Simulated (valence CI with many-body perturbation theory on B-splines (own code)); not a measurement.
# From CI to CI+MBPT in Ac50+

Computed by relativistic CI+MBPT: three valence electrons over a frozen Dirac-Fock core [Kr], radial functions for each j: 9 s, 9 p, 10 d, 8 f, 5 g, 3 h, 1 i, with the one-electron correlation potential Σ1 (screened to all orders), the two-electron term Σ2, the three-electron term Σ3, Breit, model QED; selected single and double excitations, second order for the rest (own B-spline code, finite nucleus).

No measured spectrum was set against this ion. As an estimate, large intervals hold to a few tenths of a per cent, small ones and those within an open d or f shell to about a per cent. Only levels of the ground parity were solved; by the run's estimate the other parity begins above the list, which can be wrong where configurations are misplaced.

Each rung adds one term. CI alone is the Dirac-Coulomb CI over the frozen core; QED comes last and gives the full result, which names the levels. Energies are above (4d3/2^3) J=3/2 on the same rung, in cm⁻¹.

Levels are named by their leading jj configuration (3d3/2^4 stands for four electrons in 3d with j = 3/2), which in mixed levels can hold well under half, so a name can repeat and another be missing. Letters in brackets count levels of one name in rising energy.

```csv
Level,CI alone
(4d3/2^2 4d5/2) J=5/2 [a],367993
(4d3/2^2 4d5/2) J=3/2,390738
(4d3/2^2 4d5/2) J=9/2,416680
(4d3/2^2 4d5/2) J=7/2,415841
(4d3/2^2 4d5/2) J=1/2,414339
(4d3/2^2 4d5/2) J=5/2 [b],512339
(4d3/2 4d5/2^2) J=7/2 [a],772763
(4d3/2 4d5/2^2) J=9/2,796962
(4d3/2 4d5/2^2) J=3/2 [a],810068
(4d3/2 4d5/2^2) J=1/2,823132
(4d3/2 4d5/2^2) J=5/2 [a],827819
(4d3/2 4d5/2^2) J=11/2,839697
(4d3/2 4d5/2^2) J=5/2 [b],869621
(4d3/2 4d5/2^2) J=7/2 [b],871770
(4d3/2 4d5/2^2) J=3/2 [b],949224
(4d5/2^3) J=9/2,1199200
```

Question: What do these energies become with core correlation, Breit and QED?

Answer: (4d3/2^2 4d5/2) J=5/2 [a] 363791 (-4202); (4d3/2^2 4d5/2) J=3/2 386515 (-4222); (4d3/2^2 4d5/2) J=9/2 407154 (-9526); (4d3/2^2 4d5/2) J=7/2 407649 (-8193); (4d3/2^2 4d5/2) J=1/2 409281 (-5058); (4d3/2^2 4d5/2) J=5/2 [b] 504795 (-7544); (4d3/2 4d5/2^2) J=7/2 [a] 763711 (-9051); (4d3/2 4d5/2^2) J=9/2 785324 (-11638); (4d3/2 4d5/2^2) J=3/2 [a] 802182 (-7886); (4d3/2 4d5/2^2) J=1/2 814771 (-8361); (4d3/2 4d5/2^2) J=5/2 [a] 816987 (-10832); (4d3/2 4d5/2^2) J=11/2 824261 (-15437); (4d3/2 4d5/2^2) J=5/2 [b] 857277 (-12345); (4d3/2 4d5/2^2) J=7/2 [b] 857916 (-13854); (4d3/2 4d5/2^2) J=3/2 [b] 940029 (-9196); (4d5/2^3) J=9/2 1184710 (-14493).

Question: How does the ionisation energy move along the ladder, and which term matters most?

Answer: CI alone 2831.5, + Σ1 2834.6, + Σ2 2836.5, + Σ3 2836.5, + Breit 2834.0, + QED 2834.2 eV. The largest step is Σ1, 3.1 eV. NIST lists 2833 ± 4 eV (theoretical).

The run behind this took 58 s of wall time on one thread of Arm Neoverse V1. The host was shared with other jobs, which can slow a run.
